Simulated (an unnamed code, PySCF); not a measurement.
C2H7OSb, singlet, at a GFN2-xTB geometry (all electrons, no relativity). Base run: CASSCF(4,6)/STO-3G run with PySCF.

Input for PySCF:
```python
from pyscf import gto, scf, mcscf
import numpy

mol = gto.M(
    atom='''
Sb    0.015524   -0.014344    0.416911
C    -0.778118   -1.565277   -0.857150
H    -0.411585   -1.378943   -1.859316
H    -1.861619   -1.538454   -0.844052
H    -0.439352   -2.539187   -0.524981
C    -0.963954    1.548226   -0.727240
H    -0.685515    1.425186   -1.767114
H    -0.648973    2.526297   -0.382187
H    -2.038910    1.462878   -0.620334
O     1.667042    0.054625   -0.690876
H     2.410357    0.439049   -0.231145
''',
    basis='sto-3g',
    charge=0,
    spin=0,
    verbose=4,
)

mf = scf.RHF(mol)
mf.kernel()
mc = mcscf.CASSCF(mf, 6, 4)
mc.fix_spin_(ss=0.0)
mc.kernel()
occ = numpy.linalg.eigvalsh(mc.fcisolver.make_rdm1(mc.ci, mc.ncas, mc.nelecas))[::-1]
ss = mc.fcisolver.spin_square(mc.ci, mc.ncas, mc.nelecas)[0]
print('natural occupations', occ.round(4), ' <S^2>', round(ss, 4))
```

Programs used: unnamed code, PySCF; a row that names a program was run with it.

Variants of this job, named by their change:

```json
[
 {"change": "base", "ΔE vs base (mEh)": "0.000", "natural occupations": "1.97 1.95 0.05 0.03 0.00 0.00", "<S^2> of the state": "0.00"},
 {"change": "active space = 8 electrons, 8 orbitals", "ΔE vs base (mEh)": "-42.989", "natural occupations": "1.98 1.97 1.97 1.95 0.05 0.03 0.03 0.03", "<S^2> of the state": "0.00"},
 {"change": "fix_spin_ = off", "ΔE vs base (mEh)": "0.000", "natural occupations": "1.97 1.95 0.05 0.03 0.00 0.00", "<S^2> of the state": "0.00"},
 {"change": "active space = 6 electrons, 6 orbitals", "ΔE vs base (mEh)": "…", "natural occupations": "…", "<S^2> of the state": "0.00"},
 {"change": "code = unnamed; correction = SC-NEVPT2, all electrons", "ΔE vs base (mEh)": "-144.6", "natural occupations": "-", "<S^2> of the state": "-"},
 {"change": "active space = 4 electrons, 4 orbitals", "ΔE vs base (mEh)": "0.617", "natural occupations": "1.97 1.95 0.05 0.03", "<S^2> of the state": "0.00"},
 {"change": "code = unnamed", "ΔE vs base (mEh)": "-12.274", "natural occupations": "-", "<S^2> of the state": "-"},
 {"change": "orbitals = fixed (CASCI)", "ΔE vs base (mEh)": "…", "natural occupations": "…", "<S^2> of the state": "0.00"},
 {"change": "start = MP2 natural orbitals", "ΔE vs base (mEh)": "0.000", "natural occupations": "1.97 1.95 0.05 0.03 0.00 0.00", "<S^2> of the state": "0.00"},
 {"change": "active space = 8 electrons, 6 orbitals", "ΔE vs base (mEh)": "-5.958", "natural occupations": "2.00 1.99 1.97 1.95 0.05 0.04", "<S^2> of the state": "0.00"},
 {"change": "state_average = 2 states", "ΔE vs base (mEh)": "…", "natural occupations": "-", "<S^2> of the state": "-"}
]
```

Task: Fill in the missing entries.

Result: 
- active space = 6 electrons, 6 orbitals, ΔE vs base (mEh): -14.655
- active space = 6 electrons, 6 orbitals, natural occupations: 1.97 1.97 1.95 0.05 0.03 0.03
- orbitals = fixed (CASCI), ΔE vs base (mEh): 24.572
- orbitals = fixed (CASCI), natural occupations: 1.99 1.98 0.02 0.01 0.00 0.00
- state_average = 2 states, ΔE vs base (mEh): 12.231

Active orbitals are taken around the Fermi level unless the row says otherwise; CASSCF can end in different local minima, and two programs can end on different orbitals. State-averaged rows give the lowest state.

The unnamed code warned in this series: the state or the total is in doubt.
